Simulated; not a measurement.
The structure below was handed to an optimiser as a first guess. C5H6, drawn as C=C1CC1=C.

```xyz
11

C      0.7643    -0.1111     0.1251
C      0.2703     0.9992    -0.6175
C     -0.7575     0.1363    -0.1406
C     -2.0308    -0.2022    -0.0154
C      1.7550    -0.8176     0.6456
H      0.4488     0.9239    -1.7099
H      0.3327     1.9653    -0.0755
H     -2.3013    -1.0937     0.5334
H     -2.8005     0.4125    -0.4618
H      1.5408    -1.7183     1.2043
H      2.7783    -0.4944     0.5124
```
Charge 0, spin multiplicity 1.

Task: Where does a relaxation with PBE0-D3(BJ)/def2-TZVP, restricted as run take it?

Result: After 10 energy evaluations the energy has fallen by 13.0 kcal/mol and the intended bonds are there. The end point (C2v): minimum.

Final geometry:
Bond lengths (Å): C1–C2 1.487, C1–C3 1.410, C1–C5 1.320, C2–C3 1.487, C2–H6 1.088, C2–H7 1.088, C3–C4 1.320, C4–H8 1.084, C4–H9 1.084, C5–H10 1.084, C5–H11 1.084; angles (°): C2–C1–C3 61.7, C2–C1–C5 147.2, C3–C1–C5 151.1, C1–C2–C3 56.6, C1–C2–H6 118.5, C1–C2–H7 118.5, C3–C2–H6 118.5, C3–C2–H7 118.5, H6–C2–H7 114.3, C1–C3–C2 61.7, C1–C3–C4 151.1, C2–C3–C4 147.2, C3–C4–H8 121.1, C3–C4–H9 121.2, H8–C4–H9 117.7, C1–C5–H10 121.1, C1–C5–H11 121.2, H10–C5–H11 117.7.

Another start of this set ends 12.4 kcal/mol lower at this level (C=C=CC=C; Cs). Bonds are judged by distance (1.2 times the sum of covalent radii, 1.32 for bridging hydrogen, 1.5 where pieces are held stiffly; atoms across a flat four-ring of two O, N, S or halogen bridges, and doubly bridged s-block atoms, are not joined).
